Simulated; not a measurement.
All-electron atom: Hg4+ in [Xe] 4f14 5d8.

Calculated with a radial shooting solver on a logarithmic mesh with Libxc functionals: scalar-relativistic Kohn-Sham, exchange-only LDA, spin-polarised, spherical densities, point nucleus; open shells are filled with parallel spins first (spin-orbit coupling, left out, can overturn this in heavy ions).

Energy parts (hartree):
| part | energy |
|---|---|
| total | -19599.5580 |
| kinetic | 22010.1120 |
| electron-nucleus | -48716.4052 |
| Hartree | 7456.4102 |
| exchange | -349.6751 |

Orbitals (lengths in bohr, moments of r in powers of bohr):
orbital  occ.  eigenvalue (hartree)   <1/r>      <r^2>
1s up       1             -3056.444   97.59  0.0003810
1s down     1             -3056.444   97.59  0.0003810
2s up       1             -543.2287   22.89   0.005800
2s down     1             -543.2221   22.89   0.005800
2p up       3             -468.8018   20.28   0.004901
2p down     3             -468.7962   20.28   0.004901
3s up       1             -130.2738   8.482    0.03738
3s down     1             -130.2703   8.482    0.03738
3p up       3             -108.7775   7.717    0.03852
3p down     3             -108.7738   7.717    0.03852
3d up       5             -86.14256   7.258    0.03189
3d down     5             -86.13738   7.258    0.03189
4s up       1             -30.02940   3.644     0.1801
4s down     1             -30.02224   3.644     0.1801
4p up       3             -22.98090   3.284     0.2060
4p down     3             -22.97364   3.284     0.2060
4d up       5             -14.62272   2.947     0.2331
4d down     5             -14.61408   2.947     0.2329
5s up       1              -6.16695   1.514     0.9023
5s down     1              -6.12030   1.518     0.8987
4f up       7              -5.34961   2.534     0.2809
4f down     7              -5.33793   2.537     0.2797
5p up       3              -4.24869   1.295      1.189
5p down     3              -4.19340   1.299      1.185
5d up       5              -2.07915  0.9673      2.071
5d down     3              -2.01819  0.9667      2.085
6s up       0              -1.66888  0.6108      4.920
6s down     0              -1.62596  0.6036      5.019
6p up       0              -1.23970  0.5084      7.011
6p down     0              -1.20835  0.4999      7.207
6d up       0              -0.75902  0.3730      13.43
6d down     0              -0.74405  0.3655      13.91
5f up       0              -0.65124  0.4094      10.45
5f down     0              -0.62573  0.3887      11.48

The highest occupied level is 5d down at -54.918 eV. The density falls to 0.001 e/bohr^3 at r = 3.09 bohr.

Time and hardware: the calculation behind this needed 0.42 s (wall time) on one thread (processor not recorded).
